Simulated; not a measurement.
Ir L, configuration [Ar] 3d9.5 4f0.5 (fractional occupations, a model configuration). Calculated with a radial shooting solver on a logarithmic mesh with Libxc functionals: scalar-relativistic Kohn-Sham, TASK exchange with Perdew-Wang LDA correlation, spin-polarised, spherical densities, finite nucleus; open shells are filled with parallel spins first (spin-orbit coupling, left out, can overturn this in heavy ions); meta-GGA in the generalised Kohn-Sham scheme; Fermi nuclear charge, rms radius 5.4032 fm.

Normalised radial functions P(r) = r R(r), r in bohr:

r	3s up	3p down	3d down
0.001499	0.4728	0.0215	0.0001
0.00189	0.5527	0.0315	0.0003
0.002403	0.6428	0.0469	0.0005
0.003055	0.7371	0.0695	0.0009
0.003852	0.8265	0.1014	0.0018
0.004897	0.9077	0.1491	0.0034
0.006225	0.9627	0.2175	0.0064
0.007851	0.9717	0.3100	0.0118
0.009981	0.9100	0.4403	0.0222
0.01269	0.7476	0.6120	0.0413
0.016	0.4710	0.8184	0.0742
0.02034	0.0529	1.0635	0.1334
0.02586	-0.4738	1.3097	0.2340
0.03261	-1.0079	1.4906	0.3908
0.04146	-1.4369	1.5246	0.6378
0.0527	-1.5361	1.2871	0.9888
0.06646	-1.1422	0.7130	1.4214
0.08449	-0.1887	-0.2263	1.9136
0.1066	1.0499	-1.2949	2.3265
0.1355	2.1816	-2.2154	2.5324
0.1722	2.6476	-2.5705	2.3786
0.2172	2.2984	-2.2431	1.8819
0.2761	1.4357	-1.4532	1.1797
0.3509	0.6198	-0.6685	0.5533
0.4426	0.1806	-0.2132	0.1881
0.5626	0.0297	-0.0397	0.0392
0.7153	0.0025	-0.0039	0.0045
0.902	0.0001	-0.0002	0.0003
1.147	0.0000	0.0000	0.0000

3s up: eigenvalue -5607.1 eV, 2 radial nodes at r = 0.0209, 0.0877 bohr, <r> = 0.186 bohr, 90 % of the charge inside 0.272 bohr. 3p down: eigenvalue -5086.1 eV, 1 radial node at r = 0.0802 bohr, <r> = 0.186 bohr, 90 % of the charge inside 0.277 bohr. 3d down: eigenvalue -4542.7 eV, 0 radial nodes, <r> = 0.167 bohr, 90 % of the charge inside 0.257 bohr.

Empty levels of this run are not shown, since the potential may be unsettled where no density lies.

Time and hardware: the run behind this took 0.17 s of wall time on one thread (processor not recorded).
